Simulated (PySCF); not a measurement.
**Assigning NMR signals**

Geometry:
```
atom   x (Å)   y (Å)   z (Å)
  C1   2.814  -0.180   0.479
  C2   1.796   0.588   0.080
  N3   0.431   0.248  -0.003
  B4  -0.456   1.175  -0.658
  N5  -1.835   0.851  -0.782
  B6  -2.392  -0.356  -0.270
  N7  -1.490  -1.243   0.387
  B8  -0.102  -0.976   0.546
  H9   2.689  -1.214   0.802
 H10   3.821   0.239   0.486
 H11   1.998   1.613  -0.245
 H12  -0.020   2.214  -1.097
 H13  -2.441   1.512  -1.248
 H14  -3.567  -0.613  -0.383
 H15  -1.853  -2.103   0.777
 H16   0.599  -1.757   1.137
```

Averaged over atoms made equivalent by symmetry, fast rotation or ring inversion, non-relativistic, no solvent, one computed conformer. Shielding tensors at PBE0/pcSseg-1 (GIAO); B3LYP/pcJ-1 coupling constants (spin–dipole term only in couplings to heteroatoms); PBE0-D3(BJ)/def2-SVP structure; PySCF 2.14.

References, each an isolated molecule treated in the same way: TMS for ¹³C (σ = 184.41 ppm), ¹H (σ = 31.27 ppm).

(1) Assign these signals to the numbered atoms. ¹³C{¹H} NMR (computed): δ 150.4 (CH), 100.7 (CH2).

(2) Assign these signals to the numbered atoms. ¹H NMR (400 MHz, computed): δ 6.64 (dd, J = 17.3, 10.4 Hz, 1H), 5.76 (br s, 2H), 5.51 (d, J = 17.3 Hz, 1H), 5.12 (br, 2H), 4.74 (br, 1H), 4.60 (d, J = 10.4 Hz, 1H).

Results:

(1) 
150.4 → C2, alkene carbon bearing nitrogen: an sp2 carbon further deshielded by the attached heteroatom
100.7 → C1, β carbon of an enol-ether or enamine type C=C: the O or N lone pair pushes π density onto this β carbon and shields it

(2) 
6.64 → H11, hydrogen on an alkene carbon bearing nitrogen: attached to an sp2 carbon and in the plane of the double bond
5.76 → H13/H15, hydrogen on a nitrogen bonded to 2 B, in a 6-membered ring: exchangeable, gas-phase position
5.51 → H9, hydrogen on a β carbon of an enol-ether or enamine type C=C: a vinylic proton, deshielded by the sp2 carbon and the C=C anisotropy
5.12 → H12/H16, hydrogen on a boron bonded to 2 N, in a 6-membered ring
4.74 → H14, hydrogen on a boron bonded to 2 N, in a 6-membered ring
4.60 → H10, hydrogen on a β carbon of an enol-ether or enamine type C=C: lone-pair donation from O or N shields it, upfield of ordinary alkene protons

OH and NH positions are those of a molecule without intermolecular hydrogen bonds; in solution they move with solvent, concentration and temperature, and exchange usually removes their couplings. Hydrogens on boron are broadened and split by ¹¹B (spin 3/2, 80 %) and 10B (spin 3). Multiplet labels drop couplings under 1 Hz and merge nearly equal ones. Couplings among chemically equivalent protons are left out too, so labels in AA′BB′ or AA′XX′ sets are apparent multiplicities. Unscaled 3J(H,H) at this level run about 10 % above measured values. Shifts are as computed. Against solution values, carbons near 30 ppm lie about +2 ppm off and those near 130 ppm about +5 ppm. Of 1313 compounds with measured shifts, 239 miss one by over three times the rms of a fit or turn the order of signals round; such compounds aren't used in these exercises. Couplings to exchangeable protons are dropped.

Wall times with 16 atoms in the input: PBE0/pcSseg-1 NMR shielding, 23 s; B3LYP/pcJ-1 indirect spin-spin coupling, 91 s. They ran on one thread of Arm Neoverse V2. The times give a sense of scale, and aren't a controlled comparison. The hosts were shared with other jobs.
